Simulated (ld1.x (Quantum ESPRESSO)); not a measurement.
## LDA (PZ) TM dataset for einsteinium (Es), scalar-relativistic all-electron reference.

ld1.x (Quantum ESPRESSO) 7.5 input, shortened:

```
&input
   title='Es', zed=99., rel=1, dft='PZ', iswitch=3,
   config='[Rn] 5f11 6d0 7s2 7p0'
 /
 &inputp
   pseudotype=2, tm=.true., lloc=2,
   nlcc=.true., rcore=0.85
 /
4
6S  1  0   2.00   0.00  2.15  2.15  0.0
6P  2  1   6.00   0.00  1.55  1.55  0.0
5F  4  3  11.00   0.00  1.20  1.20  0.0
5D  3  2  10.00   0.00  1.35  1.35  0.0
 &test
   configts(1)='5d10 5f11 6s2 6p6 6d0 7s2 7p0'
 /
```

Occupied shells without a wave of their own: 7s. They enter only through the test configuration that unscreens the potential, and ld1.x also counts them in the model core charge.

Is a potential produced?

No. ld1.x (Quantum ESPRESSO) 7.5 stopped with "run_pseudo: Errors in PS-KS equation": the pseudo-atom solver did not find the valence states with the expected number of nodes, which is the usual sign of a ghost state. Before that it printed "Warning: n=2, l=0 expected 1 nodes, found 2".

Timing: the run behind this lasted 0.97 s of wall time on one thread (processor not recorded).
